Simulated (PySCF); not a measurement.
Frontier orbitals and the lowest excitations

Compound: (EtZn-mu-Cl)2, C4H10Cl2Zn2 (singlet state).
Z-matrix (Å and degrees, PBE0-D3(BJ)/def2-SVP geometry), rows numbered from 1:
```
Zn
C   1  1.9622
C   2  1.5271  1  114.31
Cl  1  2.3298  2  137.74  3    94.86
Zn  4  2.3557  1   87.74  2  -166.28
C   5  1.9586  4  129.16  1   164.58
C   6  1.5263  5  112.82  4   -43.16
Cl  5  2.3206  4   91.52  1   -10.18
H   2  1.1033  1  107.28  3   122.57
H   2  1.1030  1  107.97  3  -123.32
H   3  1.1043  2  111.87  1   179.03
H   3  1.1021  2  112.20  1   -61.12
H   3  1.1021  2  112.11  1    59.21
H   6  1.1035  5  107.97  4    79.29
H   6  1.1026  5  108.26  4  -166.32
H   7  1.1023  6  112.05  5   -62.55
H   7  1.1040  6  112.11  5   177.56
H   7  1.1021  6  112.04  5    57.36
```

Method used: TDDFT CAM-B3LYP/def2-SVPD, vertical, gas phase, core orbitals frozen in the response in PySCF.

Frontier orbitals with the atoms that hold most of them (Löwdin shares over 4%, at most four atoms; ? is withheld):

```csv
orbital,ε (eV),atoms
HOMO-3,-10.69,"Cl4 49%, Cl8 46%"
HOMO-2,-10.42,"Cl4 43%, Cl8 42%, Zn1 4%, Zn5 4%"
HOMO-1,-8.96,?
HOMO,-8.51,?
LUMO,?,"Zn1 24%, Zn5 24%, Cl8 14%, Cl4 13%"
LUMO+1,0.46,"Zn1 34%, Zn5 22%, Cl8 14%, Cl4 13%"
LUMO+2,0.64,"Zn5 35%, Zn1 23%, Cl8 10%, Cl4 10%"
```

Q: Which atoms hold the HOMO-1, and with what shares?

A: C2 (bonded to C, Zn and 2 H) 22%; C6 (bonded to C, Zn and 2 H) 20%; Zn1 (bonded to C and 2 Cl) 9%; Zn5 (bonded to C and 2 Cl) 9%. By element: carbon 42% or more, zinc 18%.

Q: Which atoms hold the HOMO, and with what shares?

A: C6 (bonded to C, Zn and 2 H) 22%; C2 (bonded to C, Zn and 2 H) 19%; Zn5 (bonded to C and 2 Cl) 8%; Zn1 (bonded to C and 2 Cl) 7%. By element: carbon 41% or more, zinc 16%.

Q: What is the LUMO energy, and the HOMO–LUMO gap?

A: ε(LUMO) = 0.00 eV; the gap is 8.51 eV (0.3127 hartree).

Q: The HOMO–LUMO gap is 8.51 eV. Where does the response calculation put the lowest singlet, and from which orbitals?

A: S1 is at 5.96 eV (f = 0.334), 2.55 eV below the gap, made of HOMO→LUMO (71%), HOMO→LUMO+1 (16%). 

Q: One configuration dominates each of S1 and S4. Which, and how do the shares of the two leading atoms of either orbital change from the occupied to the empty one?

A: 
- S1 (5.96 eV, f 0.334), HOMO→LUMO (71%): C6 22% → at most 14%, C2 19% → at most 14%, Zn1 7% → 24%, Zn5 8% → 24%; the Löwdin share of zinc is 16% in HOMO and 49% in LUMO
- S4 (6.37 eV, f 0.030), HOMO-1→LUMO (71%): C2 22% → at most 14%, C6 20% → at most 14%, Zn1 9% → 24%, Zn5 9% → 24%; the Löwdin share of zinc is 18% in HOMO-1 and 49% in LUMO

Löwdin shares depend on the basis, the more so with diffuse functions.

The TDDFT CAM-B3LYP/def2-SVPD run behind this (18 atoms in its input) took 2.1 min of wall time on 2 threads of Intel Xeon Platinum 8259CL, with a peak memory of 2 GiB. The host was shared, so the time is rough.
